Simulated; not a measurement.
Ra, configuration [Rn] 7s2.

Calculated with a radial shooting solver on a logarithmic mesh with Libxc functionals: scalar-relativistic Kohn-Sham, BLYP, spin-polarised, spherical densities, finite nucleus; Fermi nuclear charge, rms radius 5.7211 fm.

Energy parts (eV):
total: -679308.51
kinetic: 784506.96
electron-nucleus: -1707739.39
Hartree: 255822.55
exchange-correlation: -11898.63

Orbitals (lengths in bohr, moments of r in powers of bohr; <r^-3> diverges for s and p1/2; r(max) is where P^2 peaks; r(90%) holds 90 % of the orbital's charge):
orbital,occ.,eigenvalue (eV),r(90%),<r^-3>,r(max),<r^2>
1s,2,-104128.9,0.0269,-,0.008785,0.0002963
2s,2,-19138.90,0.0954,-,0.05166,0.004453
2p,6,-16135.80,0.0922,39420,0.04364,0.003896
3s,2,-4747.322,0.232,-,0.1459,0.02853
3p,6,-3903.207,0.241,9395,0.1476,0.03012
3d,10,-3117.952,0.226,1085,0.1204,0.02501
4s,2,-1164.122,0.492,-,0.3259,0.1334
4p,6,-887.7906,0.533,2407,0.3463,0.1544
4d,10,-591.9561,0.570,250.5,0.3502,0.1700
4f,14,-272.1850,0.606,54.33,0.3079,0.1772
5s,2,-241.8844,1.03,-,0.6886,0.5984
5p,6,-159.2960,1.18,527.5,0.7650,0.7653
5d,10,-68.8853,1.46,42.32,0.8813,1.130
6s,2,-34.6945,2.39,-,1.517,3.136
6p,6,-16.3362,3.06,74.58,1.833,4.983
7s,2,-3.1338,6.96,-,4.038,25.41

The highest occupied level is 7s at -3.134 eV. The density falls to 0.001 e/bohr^3 at r = 5.49 bohr. For comparison, the ionisation energy in NIST's Atomic Spectra Database is 5.278 eV (measured). In exact Kohn-Sham theory the highest level is minus the ionisation energy, but local and semilocal functionals leave it too shallow, through self-interaction and a potential that decays too fast; potentials with the right tail come closer. The electron density at the nucleus is 4.85e+06 e/bohr^3 (large components only).

Beside tabulated values, note that scalar-relativistic runs lack spin-orbit coupling.

Run time: the run behind this took 0.27 s of wall time on one thread (processor not recorded).
